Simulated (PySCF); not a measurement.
Inner-shell spinors of the heavy atoms in SMILES [NH3+][InH2-][CH2]F, CH7FInN

Atom-mapped SMILES (the numbers label the heavy atoms): `[NH3+:1][InH2-:2][CH2:3][F:4]`; H(Xn) means a hydrogen on atom n.

Method: core levels at PBE0/pcJ-1 (dyall-v2z on In), isolated molecule, finite nuclei, PBE0-D3(BJ)/def2-SVP geometry; PySCF 2.14 with density-fitted X2C routines.

Spinor energies are not binding energies: they lack relaxation and carry the functional's self-interaction error, while the splittings of deep shells compare well with spectra.

Question: List the spinor energies −ε of In2 between 25 eV and 9 keV with their spin–orbit splittings (2c X2C, spin–orbit coupling included (SNSO)).

Answer: 
| shell | −ε (eV) | splitting (eV) |
| --- | --- | --- |
| 2s | 4184.0 |  |
| 2p1/2 | 3898.6 | 210.49 |
| 2p3/2 | 3688.2 |  |
| 3s | 803.3 |  |
| 3p1/2 | 687.9 | 38.46 |
| 3p3/2 | 649.5 |  |
| 3d3/2 | 446.0 | 7.75 |
| 3d5/2 | 438.3 |  |
| 4s | 125.09 |  |
| 4p1/2 | 86.89 | 6.75 |
| 4p3/2 | 80.15 |  |

Question: What binding energies does ΔSCF with one localised hole give?

Answer: 
```json
{"atom": "In2", "line": "3d5/2", "binding energy (eV)": "448.30", "−ε less binding energy (eV)": "-10.05", "partner line (eV)": "3d3/2 456.06"}
```

−ε falls short of the binding energy where the functional's self-interaction lifts the orbital by more than relaxation lowers the ion. The partner line adds the orbital splitting. Absolute values are off by a few eV, shifts between compounds are better.

Timing: the PySCF run behind this (11 atoms in its input) needed 64 s of wall time on one thread of AMD EPYC 9B14, with a peak memory of 1.3 GiB. The host was shared, so the time is rough.
